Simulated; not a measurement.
Compare A (`CO[CH](C)[AlH2]`) with its isomer B (`C[CH2][Al]([CH3])[OH]`).

Computed with an electronic-structure code on PBE0-D4/def2-TZVP structures; ΔE is electronic, products minus reactants. CBS: MP2 limit from def2 TZ/QZ plus the TZ coupled-cluster correction, frozen cores. Functionals use def2-TZVPP. B3LYP here is the variant with VWN-RPA as its local correlation; programs differ in this. Each species was taken in one conformer, which may not be the lowest.

Task: Which isomer does CCSD(T)/CBS put lower? Give the gap. (Best estimate.)

Result: The calculation gave: B, by 80.1 kcal/mol.

Task: Give E(B) − E(A) in kcal/mol with CCSD/def2-TZVPP, PBE0-D4, B3LYP-D4, CCSD(T)/def2-TZVPP, MP2/def2-TZVPP, B3LYP, B2PLYP. (Best estimate.)

Result: The calculation gave: CCSD/def2-TZVPP -79.0, PBE0-D4 -77.0, B3LYP-D4 -77.1, CCSD(T)/def2-TZVPP -78.7, MP2/def2-TZVPP -82.4, B3LYP -78.0, B2PLYP -79.6. None reverses the order clearly.

Task: Does the order hold for the free energy at 298.15 K (harmonic terms from PBE0-D4)? (Best estimate.)

Result: the program gave: Yes: G(B) − G(A) = -79.3 kcal/mol, for one conformer each. Modes under 60 cm⁻¹, often nearly free rotors, make the harmonic entropy too high.

Largest T1 diagnostic: 0.011.

In def2-TZVPP, CCSD(T) changes the Hartree–Fock value by −2.6 kcal/mol (the triples alone add +0.3 kcal/mol) and MP2 changes it by −6.3 kcal/mol. The D4 term adds +0.9 kcal/mol with B3LYP and +0.4 kcal/mol with PBE0; it sums over pairs of atoms, weighted by their polarisabilities, and B3LYP, whose exchange is more repulsive, gets the larger term.

Wall times of runs on species here (14 atoms): PBE0-D4/def2-TZVPP single point (2 runs), 2 to 2.9 s each; B3LYP-D4/def2-TZVPP single point (2 runs), 3.2 to 3.9 s each; PBE0-D4/def2-TZVP relaxation (2 runs), 29 to 35 s each; CCSD(T)/def2-TZVPP single point (2 runs), 1.9 to 2.1 min each; PBE0-D4/def2-TZVP vibrational analysis (2 runs), 2 to 2.3 min each. They ran on 4 threads of Intel Xeon Platinum 8581C (where recorded). Some hosts were shared with other jobs. The program was a development build.
